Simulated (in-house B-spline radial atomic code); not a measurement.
Inner levels of californium as electrons are removed. A shift is the extra binding of the orbital against the neutral atom ([Rn] 5f5/2(6) 5f7/2(4) 7s2). The density at the nucleus is averaged over the nuclear charge. Computed with an all-electron radial atomic-structure program (B-spline basis): Dirac-Hartree-Fock, jj configuration that fills j = l - 1/2 first, finite nuclei.

A number in brackets counts the electrons of a j subshell.

```
  ion                configuration  shift of 4s1/2 (eV)  shift of 4d3/2 (eV)  shift of 2p3/2 (eV)  radius of 4s1/2 (bohr)  radius of 4d3/2 (bohr)  radius of 2p3/2 (bohr)  Σ<r²> (bohr²)  change of density at nucleus (bohr⁻³)
Cf43+  [Kr] 4d10 4f5/2(6) 4f7/2(3)              1575.15              1561.16              1725.32                 0.28145                 0.30059                0.052086         3.1004                                 -21006
Cf44+  [Kr] 4d10 4f5/2(6) 4f7/2(2)                    ?                    ?                    ?                       ?                       ?                       ?              ?                                      ?
Cf45+  [Kr] 4d10 4f5/2(6) 4f7/2(1)              1729.01              1712.12              1907.03                 0.27959                 0.29708                 0.05209          2.846                               -19070.3
Cf46+           [Kr] 4d10 4f5/2(6)              1807.19              1788.89              2000.06                 0.27865                 0.29534                0.052092         2.7248                               -18056.9
Cf47+           [Kr] 4d10 4f5/2(5)                    ?                    ?                    ?                       ?                       ?                       ?              ?                                      ?
Cf48+           [Kr] 4d10 4f5/2(4)              1967.04               1937.9               2193.6                  0.2767                 0.29212                0.052096         2.4972                               -15833.8
Cf49+           [Kr] 4d10 4f5/2(3)              2048.18              2013.66              2292.58                 0.27571                 0.29053                0.052098         2.3885                               -14674.9
Cf50+           [Kr] 4d10 4f5/2(2)              2130.12              2090.27              2393.02                 0.27473                 0.28894                0.052101         2.2829                               -13484.5
Cf51+           [Kr] 4d10 4f5/2(1)                    ?                    ?                    ?                       ?                       ?                       ?              ?                                      ?
Cf52+                    [Kr] 4d10              2296.37              2245.98              2598.31                 0.27275                 0.28581                0.052105         2.0809                               -11008.5
Cf53+       [Kr] 4d3/2(4) 4d5/2(5)              2374.73              2325.03              2703.74                  0.2719                 0.28437                0.052096         1.9672                               -9421.21
Cf54+       [Kr] 4d3/2(4) 4d5/2(4)              2453.65               2404.7              2810.29                 0.27107                 0.28294                0.052088         1.8557                               -7806.32
Cf55+       [Kr] 4d3/2(4) 4d5/2(3)              2533.12                 2485              2917.95                 0.27023                 0.28153                0.052078         1.7464                               -6163.57
Cf56+       [Kr] 4d3/2(4) 4d5/2(2)              2613.15              2565.92              3026.72                 0.26939                 0.28013                0.052069         1.6393                               -4492.97
Cf57+       [Kr] 4d3/2(4) 4d5/2(1)              2693.74              2647.47               3136.6                 0.26856                 0.27874                0.052059         1.5341                               -2794.73
Cf58+                [Kr] 4d3/2(4)              2774.88              2729.65              3247.59                 0.26772                 0.27737                 0.05205          1.431                                -1068.4
Cf59+                [Kr] 4d3/2(3)              2857.68              2812.62              3364.49                 0.26686                 0.27581                0.052039         1.3341                                 840.12
Cf60+                [Kr] 4d3/2(2)              2941.05              2896.22              3482.57                   0.266                 0.27441                0.052028         1.2389                                2778.96
```

**Question.** Fill in the row of Cf44+.

**Answer.** shift of 4s1/2 (eV): 1651.66; shift of 4d3/2 (eV): 1636.21; shift of 2p3/2 (eV): 1815.45; radius of 4s1/2 (bohr): 0.28052; radius of 4d3/2 (bohr): 0.29883; radius of 2p3/2 (bohr): 0.052088; Σ<r²> (bohr²): 2.9712; change of density at nucleus (bohr⁻³): -20053.3.

**Question.** Fill in the row of Cf47+.

**Answer.** shift of 4s1/2 (eV): 1886.71; shift of 4d3/2 (eV): 1862.97; shift of 2p3/2 (eV): 2096.09; radius of 4s1/2 (bohr): 0.27767; radius of 4d3/2 (bohr): 0.29373; radius of 2p3/2 (bohr): 0.052094; Σ<r²> (bohr²): 2.6092; change of density at nucleus (bohr⁻³): -16961.1.

**Question.** Fill in the row of Cf51+.

**Answer.** shift of 4s1/2 (eV): 2212.85; shift of 4d3/2 (eV): 2167.71; shift of 2p3/2 (eV): 2494.94; radius of 4s1/2 (bohr): 0.27374; radius of 4d3/2 (bohr): 0.28737; radius of 2p3/2 (bohr): 0.052103; Σ<r²> (bohr²): 2.1804; change of density at nucleus (bohr⁻³): -12262.2.

Cost: 19 timed runs behind this needed 0.32 to 2 s of wall time each (median 0.59 s), on one thread (processor not recorded).
